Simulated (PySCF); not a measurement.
All values below come from PBE-D3(BJ)/def2-TZVP // B3LYP-D3(BJ)/def2-TZVP run with PySCF 2.14.0. Isolated molecules, 0 K electronic values unless said otherwise. One relaxed conformer stands for a flexible species; it need not be the lowest. Excitations are Tamm–Dancoff values on a coarser integration grid. The basis has no diffuse functions, so Rydberg states are missing or too high.

Reference species (SMILES): `B=C(O)O` (neutral, multiplicity 1).

- HOMO–LUMO gap = 1.91 eV
- T1 excitation (TDA) = 1.39 eV

Changed species: `BOC=O` (B–O–C–O torsion 29°).

**Question.** Predict the effect on the HOMO–LUMO gap and T1 excitation (TDA).

**Answer.** the HOMO–LUMO gap increases by 2.60 eV, to 4.51 eV; the T1 excitation (TDA) goes up by 2.90 eV, to 4.29 eV.
